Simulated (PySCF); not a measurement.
Compound: B(CNMe)Cl3, C2H3BCl3N.
Geometry (PBE0-D3(BJ)/def2-SVP, Å), atoms numbered from 1 in this order:
```
atom  x, y, z in Å
B1    -0.066   -0.012   -2.076
C2     0.007   -0.003   -0.465
N3     0.054   -0.001    0.689
C4     0.094   -0.003    2.095
H5    -0.931   -0.039    2.489
H6     0.592    0.910    2.449
H7     0.651   -0.884    2.444
Cl8    1.678   -0.011   -2.632
Cl9   -0.981    1.517   -2.505
Cl10  -0.972   -1.551   -2.486
```

The closed-shell ground state was solved at several levels (PySCF, density fitting, gas phase, non-relativistic).

```
            level  basis functions  total energy (Eh)  HOMO (eV)  LUMO (eV)  gap (eV)  dipole (D)
wB97X-D/def2-SVPD              185         -1537.7366      -9.80       0.18      9.98        8.93
    PBE0/pcSseg-1              155         -1537.5946      -7.91      -1.55      6.36        9.11
```

Task: What might wB97X-D/pcSseg-1 (155 basis functions) give for the same quantities?

Result: Total energy -1538.1779 Eh, HOMO -9.83 eV, LUMO 0.19 eV, gap 10.02 eV, dipole 9.27 D.

Task: Over all these levels, which gives the widest orbital gap and which the narrowest?

Result: wB97X-D/pcSseg-1 (range-separated hybrid) has the widest, 10.02 eV, and PBE0/pcSseg-1 (global hybrid, 25 % exact exchange) the narrowest, 6.36 eV. The two share the basis. From the narrowest to the widest the HOMO moves by -1.92 eV and the LUMO by +1.74 eV.

Task: How far do the dipole and the HOMO energy spread over the levels?

Result: The dipole runs from 8.93 to 9.27 D (mean 9.10 D) and the HOMO from -9.83 to -7.91 eV.

wB97X-D is run here without its empirical dispersion term; that term would change no orbital, density or response property at a fixed geometry.

Wall times with 10 atoms in the input: wB97X-D/pcSseg-1 NMR shielding, 43 s; PBE0/pcSseg-1 NMR shielding, 54 s; TDDFT wB97X-D/def2-SVPD, 70 s. They ran on one thread of AMD EPYC. Each time covers all that its run computed. The hosts were shared with other jobs, which can slow a run.
